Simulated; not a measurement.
Au(CO)Cl (AuCClO). Total charge 0; singlet. Geometry PBE-D4/def2-TZVP.

Cartesian coordinates in Å:
```
Au -0.172 0.349 -0.544
C 0.315 -0.635 0.985
O 0.611 -1.232 1.916
Cl -0.754 1.517 -2.357
```

In the def2 sets Au takes a core potential; there is no spin–orbit coupling.

Estimate the orbital energies around the gap (eV) with LDA (SPW92)/def2-TZVP, PBE-D4/def2-SVP, PBE-D4/def2-TZVP, r2SCAN-D4/def2-TZVP, r2SCAN-D4/def2-TZVPD.


| orbital | LDA (SPW92)/def2-TZVP | PBE-D4/def2-SVP | PBE-D4/def2-TZVP | r2SCAN-D4/def2-TZVP | r2SCAN-D4/def2-TZVPD |
| --- | --- | --- | --- | --- | --- |
| HOMO−13 | -29.94 | -29.67 | -29.97 | -31.51 | -31.50 |
| HOMO−12 | -19.92 | -19.60 | -19.76 | -20.59 | -20.64 |
| HOMO−11 | -15.97 | -15.69 | -15.88 | -16.67 | -16.66 |
| HOMO−10 | -13.88 | -13.59 | -13.67 | -14.24 | -14.23 |
| HOMO−9 | -13.08 | -12.80 | -12.81 | -13.27 | -13.26 |
| HOMO−8 | -13.08 | -12.80 | -12.81 | -13.27 | -13.26 |
| HOMO−7 | -10.28 | -9.99 | -10.02 | -10.36 | -10.35 |
| HOMO−6 | -10.28 | -9.99 | -10.02 | -10.36 | -10.35 |
| HOMO−5 | -9.59 | -9.21 | -9.34 | -9.68 | -9.71 |
| HOMO−4 | -9.01 | -8.75 | -8.81 | -9.20 | -9.18 |
| HOMO−3 | -9.01 | -8.75 | -8.81 | -9.20 | -9.18 |
| HOMO−2 | -8.24 | -7.89 | -7.94 | -8.23 | -8.22 |
| HOMO−1 | -7.33 | -6.91 | -7.10 | -7.37 | -7.42 |
| HOMO | -7.33 | -6.91 | -7.10 | -7.37 | -7.42 |
| LUMO | -3.58 | -3.21 | -3.31 | -3.16 | -3.21 |
| LUMO+1 | -3.58 | -3.21 | -3.31 | -3.16 | -3.21 |
| LUMO+2 | -1.10 | -0.59 | -0.82 | -0.49 | -0.58 |
| LUMO+3 | -0.09 | 0.25 | 0.04 | 0.50 | 0.41 |
| LUMO+4 | -0.09 | 0.25 | 0.04 | 0.50 | 0.41 |
| LUMO+5 | 0.64 | 1.23 | 0.65 | 1.32 | 0.55 |

Run times: 5 timed runs behind this (inputs of 4 atoms) took 0.4 to 1.6 s of wall time each (median 0.8 s), on 4 threads of Intel Xeon Platinum 8581C. Of these: PBE-D4/def2-SVP single point, 0.4 s; PBE-D4/def2-TZVP single point, 0.8 s; r2SCAN-D4/def2-TZVP single point, 1.3 s; r2SCAN-D4/def2-TZVPD single point, 1.6 s. Launch command: `dft run in.yaml --threads 4 --pin off --events-out ev --progress --plain --max-ram 3916MiB`. This isn't a like-for-like benchmark. The hosts were shared with other jobs. The program was a development build.
